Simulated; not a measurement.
Results of a calculation; reference values are marked as such.
Os47+, configuration [Ar] 3d10 4s1.

Level of theory: non-relativistic Kohn-Sham, exchange-only B88, spin-polarised, spherical densities, point nucleus; open shells are filled with parallel spins first (spin-orbit coupling, left out, can overturn this in heavy ions); relativity is left out, which matters for an element this heavy (a radial shooting solver on a logarithmic mesh with Libxc functionals).

Energy parts (eV):
total: -401087.38
kinetic: 401087.38
electron-nucleus: -871424.04
Hartree: 75474.64
exchange: -6225.37

Orbitals (lengths in bohr, moments of r in powers of bohr; <r^-3> diverges for s and p1/2; r(90%) holds 90 % of the orbital's charge):
orbital  occ.  eigenvalue (eV)  <r^-3>       <r^4>  r(90%)  <1/r>
1s up       1        -69829.77       -   7.091e-07  0.0354  75.46
1s down     1        -69828.70       -   7.091e-07  0.0354  75.46
2s up       1        -13522.72       -   0.0001138   0.128  17.76
2s down     1        -13521.99       -   0.0001138   0.128  17.76
2p up       3        -13085.17   15510  0.00007134   0.114  17.79
2p down     3        -13084.42   15510  0.00007134   0.114  17.79
3s up       1        -4815.381       -    0.003556   0.302  7.012
3s down     1        -4813.806       -    0.003547   0.302  7.015
3p up       3        -4616.820    3510    0.003117   0.293  6.964
3p down     3        -4615.331    3512    0.003108   0.293  6.966
3d up       5        -4254.352   622.9    0.002029   0.265  6.876
3d down     5        -4253.170   623.3    0.002023   0.265  6.878
4s up       1        -2432.078       -     0.04513   0.565  3.597
4s down     0        -2421.243       -     0.04504   0.565  3.603

The highest occupied level is 4s up at -2432.1 eV. Summed over all electrons, <r^2> = 0.9510 bohr^2, which gives a Langevin (diamagnetic) susceptibility term of -0.753 x 10^-6 cm^3/mol. The density falls to 0.001 e/bohr^3 at r = 0.89 bohr. The electron density at the nucleus is 3.144e+05 e/bohr^3. The spin density at the nucleus is 1240 e/bohr^3 (1s 3, 2s 1, 3s -2, 4s 1238).

Cost: the run behind this took 0.22 s (wall time) on one thread (processor not recorded).
